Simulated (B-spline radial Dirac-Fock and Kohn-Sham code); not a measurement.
# Dipole and non-dipole photoemission parameters of Db⁵⁺ 4f7/2

System: dubnium as Db⁵⁺, 1s2 2s2 2p6 3s2 3p6 3d10 4s2 4p6 4d10 4f14 5s2 5p6 5d10 5f14 6s2 6p6 (predicted ground configuration); threshold 792.5 eV (orbital energy of the model). Calculated with a radial B-spline solver, using Dirac-Hartree-Slater photoionisation with a Latter tail; cross sections with all multipoles, angular parameters from the dipole term and its interference with E2.

For linearly polarised light dσ/dΩ = σ/(4π) [1 + β P₂(cos θ) + (δ + γ cos²θ) sin θ cos φ], with θ from the polarisation vector and φ the angle between the beam and the projection of the electron momentum on the plane normal to the polarisation.

```tsv
hν (eV)	σ (kb)	β	γ	δ
953	1950	0.422	-0.024	-0.005
1330	980	0.585	-0.089	0.002
2100	304	0.930	-0.010	0.052
2160	281	0.944	0.003	0.055
4000	41.9	1.070	0.475	0.131
4020	41.2	1.070	0.480	0.132
5000	19.7	1.053	0.710	0.166
5100	?	?	?	?
5414.7	14.9	1.042	0.799	0.180
6350	8.46	1.014	0.983	0.211
7890	3.81	0.964	1.242	0.262
8320	3.12	0.950	1.305	0.276
9251.7	2.09	0.921	1.430	0.306
12000	0.757	0.843	1.732	0.392
15000	0.308	0.772	1.977	0.482
```

Q: Give the values at 5100 eV.

A: σ = 18.4 kb, β = 1.051, γ = 0.732, δ = 0.170.
